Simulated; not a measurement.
All-electron atom: Ca3+ in [He] 2s2 2p5.5 3s2 3p5 4f0.5 (fractional occupations, a model configuration). All-electron calculation, non-relativistic Kohn-Sham, r2SCAN, spin-unpolarised, spherical densities, point nucleus; meta-GGA in the generalised Kohn-Sham scheme. Program: a radial shooting solver on a logarithmic mesh with Libxc functionals.

Normalised radial functions P(r) = r R(r), r in bohr:

r             3d      4f
0.002865  0.0000  0.0000
0.003791  0.0000  0.0000
0.005016  0.0000  0.0000
0.006584  0.0000  0.0000
0.008711  0.0000  0.0000
0.01153   0.0001  0.0000
0.01513   0.0002  0.0000
0.02002   0.0004  0.0000
0.02649   0.0008  0.0000
0.03477   0.0018  0.0000
0.046     0.0038  0.0000
0.06086   0.0080  0.0000
0.07989   0.0162  0.0000
0.1057    0.0324  0.0001
0.1399    0.0623  0.0002
0.1836    0.1123  0.0004
0.2429    0.1944  0.0011
0.3214    0.3146  0.0025
0.4218    0.4650  0.0057
0.5582    0.6384  0.0125
0.7385    0.7931  0.0262
0.9694    0.8699  0.0504
1.283     0.8201  0.0926
1.697     0.6389  0.1577
2.228     0.4028  0.2518
2.947     0.1933  0.3856
3.9       0.0654  0.4900
5.119     0.0144  0.4799
6.773     0.0016  0.3215
8.961     0.0001  0.1278
11.76     0.0000  0.0277
15.56     0.0000  0.0025

3d (empty): eigenvalue -36.896 eV, 0 radial nodes, <r> = 1.31 bohr, 90 % of the charge inside 2.11 bohr. 4f: eigenvalue -10.312 eV, 0 radial nodes, <r> = 4.87 bohr, 90 % of the charge inside 7.03 bohr.

Timing: the calculation behind this needed 0.11 s of wall time on one thread (processor not recorded).
